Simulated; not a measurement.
No, configuration [Rn] 5f14 7p2 (not the ground configuration). Method: scalar-relativistic Kohn-Sham, PBE, spin-unpolarised, spherical densities, point nucleus; computed with a radial shooting solver on a logarithmic mesh with Libxc functionals.

Unscreened Slater integrals over Kohn-Sham orbitals (eV).

integral,value
"F0(7p,7p)",4.5600
"F2(7p,7p)",2.4774
"F0(7p,5f)",5.9236
"F2(7p,5f)",0.66632
"G2(7p,5f)",0.16031
"G4(7p,5f)",0.13966
"F0(7p,6p)",5.8196
"F2(7p,6p)",1.0384
"G0(7p,6p)",0.16500
"G2(7p,6p)",0.22095
"F0(7p,6s)",5.8949
"G1(7p,6s)",0.29662
"F0(5f,5f)",23.756
"F2(5f,5f)",11.624
"F4(5f,5f)",7.5555
"F6(5f,5f)",5.5386
"F0(5f,6p)",18.067
"F2(5f,6p)",7.6412
"G2(5f,6p)",4.8365
"G4(5f,6p)",3.5590
"F0(5f,6s)",21.525
"G3(5f,6s)",6.5079
"F0(6p,6p)",15.766
"F2(6p,6p)",8.5762
"F0(6p,6s)",17.520
"G1(6p,6s)",10.420
"F0(6s,6s)",20.331

Derived for the open shells (J is the average intra-shell exchange parameter used in DFT+U). 7p: J = F2/5 = 0.4955 eV.

Timing: the calculation behind this needed 0.17 s on one thread (processor not recorded).
